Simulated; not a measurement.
Reactions of `FB(F)OP`.

Program: an electronic-structure code. Geometries: PBE0-D4/def2-TZVP. ΔE: electronic, gas phase. CBS: MP2 limit from def2 TZ/QZ plus the TZ coupled-cluster correction, frozen cores. This one scheme is used for every species. DFT in def2-TZVPP. def2 core potentials past Kr. For I, Sb outer-core shells are correlated without core-valence functions, which leaves a few kJ/mol of doubt a bond. Each species was taken in one conformer, which may not be the lowest.

```json
{"reaction": "`FB(F)OP` + `C[CH](C)[SbH2]` → `CC(C)B(F)F` + `P[O][SbH2]`", "r2SCAN-D4 (kJ/mol)": "85", "PBE-D4 (kJ/mol)": "83", "CCSD/CBS(def2) (kJ/mol)": "88"}
{"reaction": "`FB(F)OP` + `[SiH3][SiH2]Cl` → `P[SiH2]Cl` + `FB(F)O[SiH3]`", "r2SCAN-D4 (kJ/mol)": "-136", "PBE-D4 (kJ/mol)": "-123", "CCSD/CBS(def2) (kJ/mol)": "-139"}
{"reaction": "`FB(F)OP` + `N=CF` → `F/C=N/P` + `OB(F)F`", "r2SCAN-D4 (kJ/mol)": "-2", "PBE-D4 (kJ/mol)": "-5", "CCSD/CBS(def2) (kJ/mol)": "2"}
{"reaction": "`FB(F)OP` + `C[SiH](C)I` → `FB(F)I` + `C[SiH](C)OP`", "r2SCAN-D4 (kJ/mol)": "64", "PBE-D4 (kJ/mol)": "64", "CCSD/CBS(def2) (kJ/mol)": "68"}
{"reaction": "`FB(F)OP` + `O=C=N[SiH3]` → `O=C=NB(F)F` + `[SiH3]OP`", "r2SCAN-D4 (kJ/mol)": "19", "PBE-D4 (kJ/mol)": "19", "CCSD/CBS(def2) (kJ/mol)": "22"}
{"reaction": "`FB(F)OP` + `N[SiH2]F` → `F[SiH2]NP` + `OB(F)F`", "r2SCAN-D4 (kJ/mol)": "-5", "PBE-D4 (kJ/mol)": "-8", "CCSD/CBS(def2) (kJ/mol)": "-6"}
{"reaction": "`FB(F)OP` + `[SiH3][O][SbH2]` → `P[O][SbH2]` + `FB(F)O[SiH3]`", "r2SCAN-D4 (kJ/mol)": "-6", "PBE-D4 (kJ/mol)": "-6", "CCSD/CBS(def2) (kJ/mol)": "-7"}
{"reaction": "`FB(F)OP` + CH₃SH → `CSP` + `OB(F)F`", "r2SCAN-D4 (kJ/mol)": "-43", "PBE-D4 (kJ/mol)": "-48", "CCSD/CBS(def2) (kJ/mol)": "-36"}
{"reaction": "`FB(F)OP` + `N=C=O` → `O=C=NP` + `OB(F)F`", "r2SCAN-D4 (kJ/mol)": "-17", "PBE-D4 (kJ/mol)": "-20", "CCSD/CBS(def2) (kJ/mol)": "-17"}
{"reaction": "`FB(F)OP` + `F[B](F)[AlH2]` → `FB(F)B(F)F` + `[AlH2][O]P`", "r2SCAN-D4 (kJ/mol)": "-30", "PBE-D4 (kJ/mol)": "-25", "CCSD/CBS(def2) (kJ/mol)": "-32"}
```

(1) Give the CCSD(T)/CBS values in the same order. (Best estimate.)

Largest T1 diagnostic: 0.018, for `N=C=O`.

Answers

(1) The program gave: 88, -138, 0, 66, 21, -7, -7, -39, -17, -32 kJ/mol.

Wall times of runs on species here (4 to 14 atoms): PBE-D4/def2-TZVPP single point (26 runs), 0.4 to 9.5 s each; r2SCAN-D4/def2-TZVPP single point (26 runs), 0.65 to 12 s each; PBE0-D4/def2-TZVP relaxation (26 runs), 2.7 s to 2 min each; PBE0-D4/def2-TZVP vibrational analysis (25 runs), 7.5 s to 2.9 min each. They ran on 2 to 4 threads of various AMD EPYC, Arm Neoverse and Intel Xeon processors (where recorded). Some hosts were shared, so the times are rough. The program was a development build.
